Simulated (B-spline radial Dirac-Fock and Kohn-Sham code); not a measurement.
# X-ray emission lines of Es¹⁴⁺

System: einsteinium as Es¹⁴⁺, [Xe] 4f14 5d10 5f4 6s2 6p1.

Model: Dirac-Fock ΔSCF + Breit + QED. Program: a radial B-spline solver. A line energy is the difference of two single-hole energies; the list is a selection of electric-dipole transitions between resolved j subshells. Electron correlation is not included.

```
 line  energy (keV)  wavelength (Å)
 K-O3       138.140        0.089753
 K-O2       138.047        0.089813
 K-N3       137.055        0.090463
 K-N2       136.701        0.090697
 K-M3       133.122        0.093136
 K-M2       131.825        0.094052
 K-L3       118.009         0.10506
 K-L2       112.528         0.11018
L1-O3        26.540         0.46716
L1-O2        26.448         0.46879
L2-P1        25.859         0.47947
L2-O4        25.738         0.48172
L1-N3        25.456         0.48706
L2-O1        25.436         0.48743
L1-N2        25.101         0.49394
L2-N4        24.834         0.49925
L2-N1        23.978         0.51708
L1-M3        21.522         0.57607
L2-M4        21.244         0.58361
L3-P1        20.378         0.60844
```

Values without a named source are computed, but for edge energies of neutral atoms, which are taken from tables.
